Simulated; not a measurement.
Mc I, 115 electrons, occupied as [Rn] 5f14 6d10 7s2 7p3 (a chosen configuration; the ground configuration is not known). Calculated with a radial shooting solver on a logarithmic mesh with Libxc functionals: scalar-relativistic Kohn-Sham, LDA (Slater exchange, Perdew-Wang correlation), spin-polarised, spherical densities, finite nucleus; open shells are filled with parallel spins first (spin-orbit coupling, left out, can overturn this in heavy ions); Fermi nuclear charge, rms radius 6.1 fm (estimated from 0.836 A^(1/3) + 0.57 fm).

Radial electron density D(r) = 4 pi r^2 rho(r):

```
   r/bohr * D(r) (the largest magnitude, 243, reaches the edge; | marks zero)
0.0005125 |         *
0.0007058 |            *
0.0009797 |                 *
 0.001349 |                      *
 0.001858 |                             *
 0.002579 |                                   *
 0.003552 |                                       *
 0.004892 |                                         *
 0.006736 |                                       *
 0.009352 |                                   *
  0.01288 |                                  *
  0.01774 |                                         *
  0.02462 |                                                    *
   0.0339 |                                                     *
  0.04669 |                                            *
   0.0643 |                                              *
  0.08926 |                                                      *
   0.1229 |                                          *
   0.1693 |                                       *
    0.235 |                                       *
   0.3236 |                    *
   0.4457 |                  *
   0.6137 |              *
    0.852 |       *
    1.173 |    *
    1.616 | *
    2.243 |*
    3.089 *
    4.254 *
    5.858 *
    8.132 *
     11.2 *
```

D(r) has 5 maxima, at r = 0.00478, 0.0296, 0.0871, 0.203, 0.468 bohr, and minima at 0.0116, 0.0531, 0.148, 0.386 bohr, inside which lie 1.77, 10.48, 30.18, 62.90 electrons.

The run behind this needed 0.36 s on one thread (processor not recorded).
